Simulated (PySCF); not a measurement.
Ligand exchange on a metal centre used in film growth or etching (W F-CH3). All species are isolated molecules in the gas phase. One relaxed conformer stands for each flexible species; it need not be the lowest.

All values below come from PBE-D3(BJ)/def2-TZVP // r2SCAN-D4/def2-SVP in PySCF. All candidates: neutral, multiplicity 1. 

| Quantity | Value |
|---|---|
| LUMO | -4.87 eV |
| dipole moment | 1.92 D |
| HOMO–LUMO gap | 3.40 eV |

### Question
Say which member has these values.
A. [W(F)5(CH3)]
B. [W(CH3)6]
C. [W(F)3(CH3)3]
D. [W(F)6]

### Answer
A, [W(F)5(CH3)]. The others give [W(F)3(CH3)3]: -4.13 eV, 2.18 D, 2.77 eV; [W(CH3)6]: -2.93 eV, 1.60 D, 2.89 eV; [W(F)6]: -5.25 eV, 0.00 D, 5.39 eV
